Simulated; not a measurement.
Ga X, configuration [Ar] 3d3.75 4d0.25 (fractional occupations, a model configuration). Calculated with a radial shooting solver on a logarithmic mesh with Libxc functionals: Dirac Kohn-Sham, LDA (Slater exchange, VWN5 correlation), spin-unpolarised, spherical densities, finite nucleus; open shells are shared between the two j in proportion to 2j + 1; Fermi nuclear charge, rms radius 3.9973 fm.

Unscreened Slater integrals over Kohn-Sham orbitals (cm^-1). Large and small components are both included.

| integral | value |
|---|---|
| F0(4d5/2,4d5/2) | 124480 |
| F2(4d5/2,4d5/2) | 63919 |
| F4(4d5/2,4d5/2) | 43458 |
| F0(4d5/2,4d3/2) | 124600 |
| F2(4d5/2,4d3/2) | 63979 |
| G2(4d5/2,4d3/2) | 63959 |
| G4(4d5/2,4d3/2) | 43485 |
| F0(4d5/2,3d5/2) | 162250 |
| F2(4d5/2,3d5/2) | 42829 |
| F4(4d5/2,3d5/2) | 20937 |
| G0(4d5/2,3d5/2) | 15241 |
| G2(4d5/2,3d5/2) | 17995 |
| G4(4d5/2,3d5/2) | 13798 |
| F0(4d5/2,3d3/2) | 162360 |
| F2(4d5/2,3d3/2) | 42749 |
| G2(4d5/2,3d3/2) | 17972 |
| G4(4d5/2,3d3/2) | 13768 |
| F0(4d3/2,4d3/2) | 124720 |
| F2(4d3/2,4d3/2) | 64040 |
| F0(4d3/2,3d5/2) | 162510 |
| F2(4d3/2,3d5/2) | 42926 |
| G2(4d3/2,3d5/2) | 17957 |
| G4(4d3/2,3d5/2) | 13781 |
| F0(4d3/2,3d3/2) | 162620 |
| F2(4d3/2,3d3/2) | 42847 |
| G0(4d3/2,3d3/2) | 15283 |
| G2(4d3/2,3d3/2) | 18011 |
| F0(3d5/2,3d5/2) | 330740 |
| F2(3d5/2,3d5/2) | 163680 |
| F4(3d5/2,3d5/2) | 104170 |
| F0(3d5/2,3d3/2) | 331360 |
| F2(3d5/2,3d3/2) | 163910 |
| G2(3d5/2,3d3/2) | 163630 |
| G4(3d5/2,3d3/2) | 104130 |
| F0(3d3/2,3d3/2) | 331990 |
| F2(3d3/2,3d3/2) | 164150 |

The calculation behind this took 0.08 s of wall time on one thread (processor not recorded).
